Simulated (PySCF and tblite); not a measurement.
Values are calculated unless marked as measured or tabulated.
Conformer ensemble of C₅H₄OS, numbered as in [O:1]=[CH:2][c:3]1[cH:4][cH:5][s:6][cH:7]1

The ensemble was built from 60 distance-geometry starts (ETKDG and KDG, MMFF94s, GFN2-xTB) and rests on GFN2-xTB geometries. Energies: CAM-B3LYP-D3(BJ)/pcSseg-1 (IEF-PCM, chloroform), with GFN2-xTB thermal terms (modes under about 100 cm⁻¹ blended into free rotors). Symmetry numbers and mirror images are counted. Conformers within 3 kcal/mol (GFN2-xTB free energy) were kept, 7 at most. GIAO shieldings: CAM-B3LYP/pcSseg-1 (IEF-PCM, chloroform). TDDFT excitations: CAM-B3LYP/def2-SVPD (IEF-PCM, chloroform). Shifts are against TMS (¹H), TMS (¹³C) at the same level. Programs: PySCF with density fitting and tblite.

Torsions listed: O1–C2–C3–C4.

```json
{"conformer": "1", "shape": "0°", "symmetry": "Cs", "E(GFN2) kcal/mol": "0.31", "E(DFT) kcal/mol": "0.00", "G(298.15 K) kcal/mol": "0.00", "weight %": "79.5", "dipole D": "3.78"}
{"conformer": "2", "shape": "180°", "symmetry": "Cs", "E(GFN2) kcal/mol": "0.00", "E(DFT) kcal/mol": "0.82", "G(298.15 K) kcal/mol": "0.80", "weight %": "20.5", "dipole D": "3.91"}
```

Weights (%) against temperature:

| T (K) | 1 | 2 | S(mix) cal/mol/K |
| --- | --- | --- | --- |
| 220 | 86.6 | 13.4 | 0.78 |
| 260 | 82.8 | 17.2 | 0.91 |
| 298.15 | 79.5 | 20.5 | 1.01 |
| 340 | 76.5 | 23.5 | 1.08 |
| 380 | 74.0 | 26.0 | 1.14 |

Averaged shifts at 298.15 K. ¹H: 10.10 (H2, 1H), 8.23 (H7, 1H), 7.85 (H4, 1H), 7.47 (H5, 1H) ppm. ¹³C: 197.1 (C2), 155.8 (C7), 151.4 (C3), 141.2 (C5), 134.7 (C4) ppm.

Coordinates of conformer 1 (Å):

```xyz
11

O    -2.240   -1.461   -0.195
C    -1.829   -0.339   -0.035
C    -0.425    0.045    0.008
C     0.660   -0.869   -0.134
C     1.864   -0.260   -0.056
S     1.715    1.442    0.191
C     0.014    1.332    0.190
H    -2.524    0.515    0.096
H     0.511   -1.922   -0.285
H     2.841   -0.695   -0.128
H    -0.580    2.215    0.322
```

Shifts are unscaled: against experiment ¹³C can be off by 15 ppm or more and ¹H by 0.8 ppm.

Search and properties took 70 s on 1 thread of Arm Neoverse V2, shared host (rough), launched as `OMP_NUM_THREADS=1 python ens_run.py task.json out`.
